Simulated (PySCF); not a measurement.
These are calculated values, ωB97X-D3(BJ)/def2-TZVP in PySCF (grid level 2) at geometries from PBE0-D3(BJ)/def2-SVP. Enthalpies at 298.15 K use unscaled GFN2-xTB harmonic frequencies. These were taken at the GFN2-xTB minima.

Rank by C–C bond dissociation enthalpy (kJ/mol), weakest such bond computed, lowest first.
A. `CCS(=O)(=O)O` (C2H6O3S)
B. `C/N=C/[C@@H]1CO1` (C4H7NO)
C. `CC(C)N` (C3H9N)
D. `CCO[SiH3]` (C2H8OSi)

C (343), D (368), A (397), B (418).

Sites or products: `CCO[SiH3]` (C2H8OSi): CH3• + `[CH2]O[SiH3]`; `C/N=C/[C@@H]1CO1` (C4H7NO): `[CH]=NC` + `[CH]1CO1`; isopropylamine: CH3• + `C[CH]N`; ethanesulfonic acid: CH3• + `[CH2]S(=O)(=O)O`.

Others at the same level:
| molecule | C–C bond dissociation enthalpy (kJ/mol), weakest such bond computed |
| --- | --- |
| N-ethylformamide, `CCNC=O` (C3H7NO) | 350 |

Run times: 5 timed runs behind this (inputs of 12 to 13 atoms) took 4.7 to 22 min of wall time each (median 9.3 min), on one thread of various Arm Neoverse and Intel Xeon processors. The hosts were shared, so the times are rough.
